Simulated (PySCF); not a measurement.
SMILES [GeH3]/[CH]=C\c1ccco1 (C6H8GeO), singlet (GFN2-xTB optimised geometry):

```
16

Ge    -2.212     0.335     0.014
C     -1.350    -1.407     0.004
C     -0.030    -1.609     0.000
C      0.924    -0.536     0.000
C      2.297    -0.536     0.000
C      2.693     0.820     0.000
C      1.542     1.547     0.000
O      0.473     0.738     0.000
H     -3.694     0.084     0.023
H     -1.900     1.141     1.230
H     -1.916     1.148    -1.202
H     -1.997    -2.274     0.004
H      0.400    -2.603    -0.004
H      2.937    -1.395     0.000
H      3.694     1.199     0.000
H      1.359     2.603    -0.001
```

Calculation: PBE/def2-TZVP (PySCF).

What are the frontier orbital energies and the dipole moment?

HOMO-2 -7.49 eV, HOMO-1 -7.06 eV, HOMO -5.32 eV, LUMO -2.02 eV, LUMO+1 -0.06 eV; dipole moment 1.84 D.

On the same geometry PySCF 2.14.0 with PBE0/def2-TZVP gives HOMO-2 -8.83 eV, HOMO-1 -8.26 eV, HOMO -6.22 eV, LUMO -1.19 eV, LUMO+1 1.00 eV; dipole moment 1.84 D.

Meta-Löwdin charges at PBE/def2-TZVP: Ge1 0.31, C2 -0.32, C3 -0.12, C4 0.15, C5 -0.19, C6 -0.18, C7 0.03, O8 -0.19, H9 -0.07, H10 -0.05, H11 -0.05, H12 0.13, H13 0.13, H14 0.14, H15 0.14, H16 0.14.
